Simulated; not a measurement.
Species: hydrogen iodide, HI, charge 0, multiplicity 1. SMILES: I

Atoms: I1, H2. Bonds: I1-H2.

Optimised bond lengths (Å) and angles (degrees) at several levels: r2SCAN/def2-TZVP with the program; B3LYP-D3(BJ)/def2-TZVP with the program; PBE0/def2-TZVP with the program.

```json
[
 {"coordinate": "I1-H2", "r2SCAN/def2-TZVP": "?", "B3LYP-D3(BJ)/def2-TZVP": "1.615", "PBE0/def2-TZVP": "1.610"}
]
```

Question: Fill in the missing entries.

Answer: 
- I1-H2, r2SCAN/def2-TZVP: 1.611
